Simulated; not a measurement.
Problem. These are the eigenvalues of the occupied orbitals of an atom or ion with whole-number occupations (eV). All-electron calculation, Dirac Kohn-Sham, PBE, spin-unpolarised, spherical densities, finite nucleus; Fermi nuclear charge, rms radius of each element as measured or else 0.836 A^(1/3) + 0.57 fm. Program: a radial shooting solver on a logarithmic mesh with Libxc functionals.

orbital  eigenvalue
1s1/2     -153272.1
2s1/2     -29959.98
2p1/2     -29062.27
2p3/2     -22232.45
3s1/2     -7840.287
3p1/2     -7415.786
3p3/2     -5796.457
3d3/2     -5129.936
3d5/2     -4826.446
4s1/2     -2138.654
4p1/2     -1937.974
4p3/2     -1492.536
4d3/2     -1177.004
4d5/2     -1099.387
4f5/2     -683.7252
4f7/2     -661.7825
5s1/2     -516.5996
5p1/2     -431.7773
5p3/2     -313.1463
5d3/2     -188.9814
5d5/2     -171.4939
6s1/2      -87.4449
6p1/2      -60.4804
6p3/2      -39.7212
5f5/2      -32.2737
5f7/2      -29.3748
7s1/2      -10.4801
7p1/2       -5.2472
7p3/2       -3.1987

Which element is it, and in what charge state? The configuration may be excited. Open shells, if any, are shared by 2j + 1.

Solution. Z = 103, lawrencium, charge 0: Lr in [Rn] 5f12 7s2 7p3. The list shows which subshells hold electrons but not how many an open one holds; the 1s level, -5632.6 hartree, gives Z - s = 106.1 by -(Z - s)^2/2, which with screening and relativity narrows Z to a few neighbours, and the depths of the outer levels then fix element, charge and occupations together.

The run behind this took 0.24 s (wall time) on one thread (processor not recorded).
